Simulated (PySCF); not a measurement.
Ga(H)2(Me)(NH3) (CH8GaN), SMILES N.[CH3][GaH2] (of its parts, which are bonded in the computed structure), neutral, multiplicity 1.

Geometry optimised at B3LYP-D3(BJ)/def2-SVP. The structure was generated by enumeration; whether it is a known compound was not checked.

All values below come from PBE/def2-TZVPD (PySCF).

The molecule is in vacuum.

Computed frontier levels, gap, dipole moment and polarisability:
```yaml
highest_occupied_level: -5.91 eV
lowest_empty_level: -1.28 eV
orbital_gap: 4.62 eV
dipole_moment: 0.977 e·Å
quadrupole, principal values (traceless, Buckingham form, about the centre of nuclear charge): -6.91, -5.40, 12.32 D·Å
mean_static_polarisability: 63.7 bohr³ (9.44 Å³)
polarisability_principal_values: 59.8, 61.3, 70.0 bohr³
```
